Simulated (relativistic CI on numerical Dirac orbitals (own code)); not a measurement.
## Forbidden lines of Db⁶⁹⁺

Computed by Dirac-Coulomb-Breit CI, orbitals from a KLI potential per configuration, model QED, unscaled Slater integrals (own radial code, finite nucleus).

CI space (outside the closed core [Ar] 3d10): 4s2 4p6, 4s2 4p5 4d, 4s2 4p5 4f, 4s 4p6 4d, 4s 4p6 4f, 4s2 4p5 5s, 4p6 4d 4f, 4p6 4d2, 4p5 4d3, 4p5 4d2 4f, 4p5 4d2 5s, 4p6 4f2, 4p5 4d 4f2, 4p5 4f3, 4p5 4f2 5s. Double excitations out of closed p, d and f shells are left out; levels of such configurations are missing from the list, as are those of other unlisted configurations, and high levels can miss mixing partners.

```
λ vac (Å)                  Lower                  Upper  Type   A (s⁻¹)  log gf
   8.6885   4s2 4p5 4d 3P°_0 [2]  4s2 4p5 5s 3P°_2 [34]    E2  2.35e+09   -3.88
   8.7193  4s2 4p5 4d 3F°_2 [18]  4s2 4p5 5s 3P°_0 [38]    E2  2.31e+10   -3.58
   8.7510   4s2 4p5 4d 3P°_1 [3]  4s2 4p5 5s 3P°_2 [34]    E2  6.60e+09   -3.42
   8.7645   4s2 4p5 4d 3F°_3 [4]  4s2 4p5 5s 3P°_2 [34]    E2  6.55e+09   -3.42
   8.7806   4s2 4p5 4d 3D°_2 [5]  4s2 4p5 5s 3P°_2 [34]    E2  8.05e+09   -3.33
   9.5309   4s2 4p5 4d 3F°_4 [6]  4s2 4p5 5s 3P°_2 [34]    E2  1.67e+10   -2.94
   9.5321  4s2 4p5 4d 3P°_2 [20]  4s2 4p5 5s 3P°_0 [38]    E2  2.77e+10   -3.42
   9.5623   4s2 4p5 4d 1D°_2 [7]  4s2 4p5 5s 3P°_2 [34]    E2  2.57e+09   -3.75
   9.6266   4s2 4p5 4d 3D°_3 [8]  4s2 4p5 5s 3P°_2 [34]    E2  7.26e+09   -3.30
   9.8238    4s 4p6 4d 3D_1 [22]      4p6 4d2 3P_1 [43]    E2  9.65e+09   -3.38
   9.8453    4s 4p6 4d 3D_1 [22]      4p6 4d2 3P_2 [41]    E2  7.02e+09   -3.29
   9.8541    4s 4p6 4d 3D_3 [24]      4p6 4d2 3F_4 [44]    E2  1.33e+10   -2.76
   9.8706    4s 4p6 4d 3D_2 [23]      4p6 4d2 1G_4 [42]    E2  9.16e+09   -2.92
   9.8992    4s 4p6 4d 3D_1 [22]      4p6 4d2 3F_3 [40]    E2  4.13e+09   -3.37
   9.9457    4s 4p6 4d 3D_2 [23]      4p6 4d2 3F_3 [40]    E2  6.75e+09   -3.15
   9.9635    4s 4p6 4d 1D_2 [25]      4p6 4d2 3F_4 [44]    E2  7.17e+09   -3.02
   10.856    4s 4p6 4d 3D_3 [24]      4p6 4d2 3P_2 [41]    E2  4.86e+09   -3.37
   10.922    4s 4p6 4d 3D_3 [24]      4p6 4d2 3F_3 [40]    E2  3.59e+09   -3.35
   10.964    4s 4p6 4d 1D_2 [25]      4p6 4d2 1G_4 [42]    E2  4.26e+09   -3.16
   10.981    4s 4p6 4d 3D_2 [23]      4p6 4d2 3F_2 [36]    E2  8.10e+09   -3.14
```

Terms are leading LS components. Brackets give the number of a level in order of energy, since labels repeat. The list gives strong lines, with weight on those to low levels, among the lowest 200 of 1757 levels, so that lines to higher ones, which can be the strongest, are missing. Levels whose partners in the same complex of configurations lie outside the list can be far off, and so can their lines. Rates are taken at the computed energies, electric ones in the length gauge.

At this charge energies of transitions that change n are usually good to better than 1 %, and those within a shell (Δn = 0) to a few per cent.

Q: From the table, what is the radiative lifetime of 4s2 4p5 5s 3P°_2?

A: The listed rates from this level add up to about 5.01e+10 s⁻¹, 99 % of its decay; with all channels τ = 1.99e-11 s.

LS names give the leading component of a level, which can be under half, so a name can repeat, a term be missing and a line seem to break the LS rules.

Time and hardware: the run behind this took 1.3 s on one thread of Arm Neoverse V2. The host was shared with other jobs, which can slow a run.
